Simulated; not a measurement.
Input:

Input:
```yaml
crystal:
  periodic: [false, false, false]
  atoms:
    - {symbol: Si, position_ang: [0.12238160, -0.03851117, -0.02483464]}
    - {symbol: O, position_ang: [1.53146133, -0.48192189, -0.31077621]}
    - {symbol: F, position_ang: [-0.69871585, -0.24613641, 1.29774620]}
    - {symbol: F, position_ang: [-0.85295447, 0.73441769, -0.98286902]}
basis:
  gaussian:
    orbitals: def2-TZVP
hamiltonian:
  xc: {name: r2SCAN}
relax: {f_tol: 0.003, max_steps: 100}
```

Question: Which total energy does the run end on?

Answer: -564.52794 Eh (r2SCAN/def2-TZVP). The basis has 130 functions.
